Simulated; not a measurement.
Nb (SMILES [Nb]), sextet (core potentials on Nb); CAM-B3LYP/def2-SVP run with an electronic-structure code.

This input is right and runs as meant.

The input:
Input:
```yaml
crystal:
  periodic: [false, false, false]
  atoms:
    - {symbol: Nb, position_ang: [0.00000000, 0.00000000, 0.00000000]}
basis:
  gaussian:
    orbitals: def2-SVP
hamiltonian:
  xc: cam_b3lyp
magnetization: {spin_polarized: true, initial_magnetization: 5}
```

It converges to -56.75575 Eh.

Edit:
```diff
   xc: cam_b3lyp
-magnetization: {spin_polarized: true, initial_magnetization: 5}
+magnetization: {spin_polarized: true, initial_magnetization: 6}
```

**Question.** What does the program do after this edit?

**Answer.** initial_magnetization was given the multiplicity, not the unpaired electrons. The program stops before any SCF cycle: `Error: a molecule whose nuclei and cores have a total charge of 13 cannot have a net charge of 0 together with 6 unpaired electrons`.

Edit:
Input:
```diff
   atoms:
-    - {symbol: Nb, position_ang: [0.00000000, 0.00000000, 0.00000000]}
+    - {symbol: Nb, position: [0.00000000, 0.00000000, 0.00000000]}
 basis:
```

**Question.** What does the program do after this edit?

**Answer.** position was typed without its unit. The program stops before any SCF cycle: `Error: invalid value for 'crystal.atoms': an atom of a molecule in open space has symbol and position_ang alone`.

Edit:
```diff
   xc: cam_b3lyp
+total_charge: 1
 magnetization: {spin_polarized: true, initial_magnetization: 5}
```

**Question.** Predict the outcome of the edited job.

**Answer.** The charge was typed as 1. The program stops before any SCF cycle: `Error: a molecule whose nuclei and cores have a total charge of 13 cannot have a net charge of 1 together with 5 unpaired electrons`.

Edit:
Input:
```diff
 hamiltonian:
-  xc: cam_b3lyp
+  xc: cam_b3lyyp
 magnetization: {spin_polarized: true, initial_magnetization: 5}
```

**Question.** What does the program do after this edit?

**Answer.** The functional is misspelt as cam_b3lyyp. The program stops before any SCF cycle: `Error: YAML parse error: error: line 9 column 7: hamiltonian.xc: unknown variant 'cam_b3lyyp', expected one of 'lda', 'lda-pw', 'pw92', 'pbe', 'pbesol', 'rpbe', 'revpbe', 'blyp', 'pbe0', 'revpbe0', 'b3lyp', 'b3lyp5', 'hse06', 'wpbeh', 'hiss', 'lc_wpbe', 'cam_b`.
